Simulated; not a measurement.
`S[CH2][GaH2]` + CH₃NH₂ → `CNCS` + `[GaH3]`  (substitution at a C–Ga bond)

Computed with an electronic-structure code on PBE0-D4/def2-TZVP structures; ΔE is electronic, products minus reactants. CCSD(T)/CBS adds triple-zeta CCSD(T) − MP2 to the extrapolated MP2 energy (def2 sets, frozen cores). Functionals use def2-TZVPP. B3LYP here is the variant with VWN-RPA as its local correlation; programs differ in this. HSE06 is defined as in plane-wave codes. For Ga outer-core shells are correlated without core-valence functions, which leaves a few kJ/mol of doubt a bond. Scalar relativity is left out up to krypton. One conformer a species, not always the lowest. Close contacts that the SMILES don't draw, and that count in the energies: Ga···S 2.62 Å in `S[CH2][GaH2]`.

```tsv
level	ΔE (kcal/mol)	difference from CCSD(T)/CBS
LDA (SPW92)	16.1	-1.3
PBE-D4	16.4	-1.0
revPBE-D4	15.1	-2.3
PBE0-D4	15.7	-1.7
B3LYP-D4	14.5	-2.9
r2SCANh-D4	16.7	-0.7
r2SCAN0-D4	16.2	-1.2
HSE06-D4	15.8	-1.6
BHLYP-D4	13.9	-3.5
CAM-B3LYP-D4	13.3	-4.1
ωB97X-V	13.8	-3.6
B2PLYP	15.3	-2.1
PBE-QIDH	16.1	-1.3
PBE	16.4	-1.0
revPBE	16.3	-1.1
BLYP	14.8	-2.6
r2SCAN	17.0	-0.4
PBE0	15.7	-1.7
B3LYP	14.3	-3.1
r2SCANh	16.8	-0.6
r2SCAN0	16.3	-1.1
HSE06	15.7	-1.7
BHLYP	13.1	-4.3
CAM-B3LYP	13.2	-4.2
LC-ωPBE	14.8	-2.6
HF/def2-SVP	8.4	-9.0
MP2/def2-SVP	13.0	-4.4
CCSD/def2-SVP	11.5	-5.9
CCSD(T)/def2-SVP	12.0	-5.4
HF/def2-TZVPP	10.1	-7.3
MP2/def2-TZVPP	17.4	0.0
SCS-MP2/def2-TZVPP	15.6	-1.8
CCSD/def2-TZVPP	15.3	-2.1
CCSD(T)/def2-TZVPP	16.2	-1.2
HF/def2-QZVPP	9.7	-7.7
MP2/def2-QZVPP	18.0	0.6
SCS-MP2/def2-QZVPP	16.0	-1.4
HF/CBS(def2)	9.7	-7.7
MP2/CBS(def2)	18.6	1.2
CCSD/CBS(def2)	16.6	-0.8
CCSD(T)/CBS	17.4	0
```

Task: What do rigid-rotor, harmonic-oscillator terms from PBE0-D4/def2-TZVP frequencies (298.15 K, 1 bar) make of the CCSD(T)/CBS value? (An estimate is asked.)

Result: Computed: ΔZPE = -1.9 kcal/mol, ΔH = +15.7 kcal/mol, ΔS = -14 J/(mol·K), ΔG = +16.7 kcal/mol.

Largest T1 diagnostic among the species: 0.013.

Leaving LDA and LC-ωPBE aside and taking each functional with its dispersion term where it has one, the values, not all of them listed here, spread over 3.7 kcal/mol, from CAM-B3LYP-D4 to r2SCAN-D4. At CCSD(T), def2-SVP lies −5.4 kcal/mol from the extrapolated value and def2-TZVPP −1.2 kcal/mol. From r2SCAN to r2SCAN0 (25 % exact exchange), in def2-TZVPP and without D4, ΔE moves by −0.7 kcal/mol.

CCSD(T)/CBS has its own doubt, a few kJ/mol and more with outer-core shells, so smaller differences from it don't rank the levels.

Wall-clock times of runs on species here (4 to 11 atoms): HSE06-D4/def2-TZVPP single point, 1 s; PBE-D4/def2-TZVPP single point (4 runs), 0.8 to 2.9 s each; LC-wPBE/def2-TZVPP single point (2 runs), 2.7 to 2.8 s each; r2SCANh-D4/def2-TZVPP single point (4 runs), 1.6 to 6 s each; MP2/def2-QZVPP single point (3 runs), 4.9 to 28 s each; PBE0-D4/def2-TZVP vibrational analysis (4 runs), 14 s to 2.5 min each. They ran on 2 threads of AMD EPYC 7B13 or Arm Neoverse V2 (where recorded). Some hosts were shared with other jobs. The program was a development build.
